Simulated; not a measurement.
Mulliken charges of CH₅BO₂S, SMILES `COB(O)S` from PBE/def2-TZVPP (PBE0-D4/def2-TZVP geometry).

```tsv
atom	x (Å)	y (Å)	z (Å)	charge (e)
C1	1.543	-0.114	0.415	-0.142
O2	0.520	-0.496	-0.480	-0.253
B3	-0.757	-0.053	-0.350	0.267
O4	-1.698	-0.457	-1.245	-0.256
S5	-1.232	1.077	1.004	-0.269
H6	1.311	-0.430	1.436	0.108
H7	2.463	-0.601	0.094	0.112
H8	1.691	0.970	0.403	0.108
H9	-1.324	-1.047	-1.906	0.199
H10	-2.518	1.150	0.629	0.126
```

By hand: the dipole of these point charges (1 e Å = 4.8032 D).

Σ q r = (0.233, -0.118, -0.073) e Å, of length 0.271 e Å = 1.30 D.

How does the dipole of the full density compare? (Estimate.)

Computed: (0.232, -0.131, -0.092) e Å, 1.35 D; the point charges give 0.96 times that, at 4° from its direction.

Point charges leave out the atoms' own dipoles, such as those of lone pairs, and Mulliken's split depends on the basis, so the close match here is no proof of good charges.

Wall times of runs on this molecule (10 atoms): PBE0-D4/def2-TZVPP single point, 6.5 s on 2 threads; PBE0-D4/def2-TZVP relaxation, 31 s on one NVIDIA H100 GPU, with 2 threads. The processor was AMD EPYC 7R13. The hosts and some GPUs were shared with other jobs. The program was a development build.
